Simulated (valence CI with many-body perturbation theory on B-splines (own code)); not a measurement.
Lv⁸³⁺: E2, M1 decay

Method: relativistic CI+MBPT: five valence electrons over a frozen Dirac-Fock core [Ar] 3d10, a basis of 9 s, 9 p, 8 d, 6 f, 3 g, 1 h functions for each j, with the one-electron correlation potential Σ1, the two-electron term Σ2, the three-electron term Σ3, Breit, model QED; selected CI, second order for the rest (own B-spline code, finite nucleus).

No measured spectrum was set against this ion. As an estimate, large intervals hold to a few tenths of a per cent, small ones and those within an open d or f shell to about a per cent. Among the levels kept, up to 620 cm⁻¹ of a level comes from second order outside the variational space, and about a tenth of that is noise between levels of different J, which matters for small intervals. The start configuration was taken from a lighter ion of the sequence.

Lines 1 to 21 of 21 in falling wavelength, among levels below 153.53 Ry, chosen from the decays that carry over 1 % of a level's rate. Wavelengths and rates use the calculated energies. Electric multipoles are in the length gauge, E1 and E2 with the static RPA response of the core. Weak lines are less certain than strong ones. Lines between different terms over intervals too small for the method are left out, as are lines whose strength nearly cancels. The highest levels of a list are the least certain.

Levels are named by their leading jj configuration (3d3/2^4 stands for four electrons in 3d with j = 3/2), which in mixed levels can hold well under half, so a name can repeat and another be missing. Letters in brackets count levels of one name in rising energy.

| λ vac (nm) | Upper | Lower | Type | A (s⁻¹) | Branch % |
| --- | --- | --- | --- | --- | --- |
| 6.130 | (4s^2 4p1/2 4p3/2 4d5/2) J=9/2 | (4s^2 4p1/2 4p3/2 4d3/2) J=7/2 | M1 | 4.68e+07 | 1.0 |
| 1.080 | (4s^2 4p1/2 4p3/2 4d5/2) J=7/2 [a] | (4s^2 4p1/2^2 4d5/2) J=5/2 | M1 | 6.96e+09 | 55.8 |
| 1.080 | (4s^2 4p1/2 4p3/2 4d5/2) J=7/2 [a] | (4s^2 4p1/2^2 4d5/2) J=5/2 | E2 | 3.59e+08 | 2.9 |
| 1.070 | (4s^2 4p1/2 4p3/2 4d5/2) J=9/2 | (4s^2 4p1/2^2 4d5/2) J=5/2 | E2 | 2.57e+09 | 57.4 |
| 1.066 | (4s^2 4p1/2 4p3/2 4d3/2) J=5/2 [a] | (4s^2 4p1/2^2 4d3/2) J=3/2 | M1 | 3.73e+09 | 5.7 |
| 1.066 | (4s^2 4p1/2 4p3/2 4d3/2) J=5/2 [a] | (4s^2 4p1/2^2 4d3/2) J=3/2 | E2 | 1.40e+09 | 2.1 |
| 1.064 | (4s^2 4p1/2 4p3/2 4d3/2) J=1/2 [a] | (4s^2 4p1/2^2 4d3/2) J=3/2 | M1 | 7.63e+09 | 11.4 |
| 1.063 | (4s^2 4p1/2 4p3/2^2) J=3/2 | (4s^2 4p1/2^2 4p3/2) J=3/2 | M1 | 1.20e+10 | 89.6 |
| 1.063 | (4s^2 4p1/2 4p3/2^2) J=3/2 | (4s^2 4p1/2^2 4p3/2) J=3/2 | E2 | 1.38e+09 | 10.3 |
| 1.057 | (4s^2 4p1/2 4p3/2 4d3/2) J=7/2 | (4s^2 4p1/2^2 4d3/2) J=3/2 | E2 | 2.88e+09 | 11.8 |
| 1.055 | (4s^2 4p1/2 4p3/2^2) J=5/2 | (4s^2 4p1/2^2 4p3/2) J=3/2 | E2 | 5.06e+09 | 19.6 |
| 1.055 | (4s^2 4p1/2 4p3/2^2) J=5/2 | (4s^2 4p1/2^2 4p3/2) J=3/2 | M1 | 2.01e+09 | 7.8 |
| 1.044 | (4s^2 4p1/2 4p3/2^2) J=1/2 | (4s^2 4p1/2^2 4p3/2) J=3/2 | M1 | 6.25e+09 | 62.9 |
| 1.044 | (4s^2 4p1/2 4p3/2^2) J=1/2 | (4s^2 4p1/2^2 4p3/2) J=3/2 | E2 | 3.65e+09 | 36.7 |
| 0.7292 | (4s 4p1/2^2 4p3/2 4d3/2) J=5/2 [a] | (4s^2 4p1/2^2 4p3/2) J=3/2 | E2 | 9.96e+09 | 2.9 |
| 0.7281 | (4s 4p1/2^2 4d3/2^2) J=3/2 | (4s^2 4p1/2^2 4d3/2) J=3/2 | E2 | 9.28e+09 | 3.1 |
| 0.7247 | (4s 4p1/2^2 4p3/2 4d3/2) J=7/2 | (4s^2 4p1/2^2 4p3/2) J=3/2 | E2 | 1.82e+10 | 6.1 |
| 0.7236 | (4s 4p1/2^2 4d3/2^2) J=5/2 | (4s^2 4p1/2^2 4d3/2) J=3/2 | E2 | 3.49e+10 | 9.4 |
| 0.7177 | (4s 4p1/2^2 4d3/2^2) J=1/2 | (4s^2 4p1/2^2 4d3/2) J=3/2 | E2 | 2.54e+10 | 7.0 |
| 0.6363 | (4s 4p1/2^2 4p3/2 4d5/2) J=1/2 | (4s^2 4p1/2^2 4p3/2) J=3/2 | E2 | 5.15e+10 | 1.6 |
| 0.6035 | (4s^2 4p1/2 4p3/2 4f5/2) J=1/2 | (4s^2 4p1/2^2 4p3/2) J=3/2 | E2 | 5.96e+10 | 2.9 |

Time and hardware: the calculation behind this took 3.7 min of wall time on one thread of Intel Xeon 6975P-C (Granite Rapids). The host was shared with other jobs, which can slow a run.
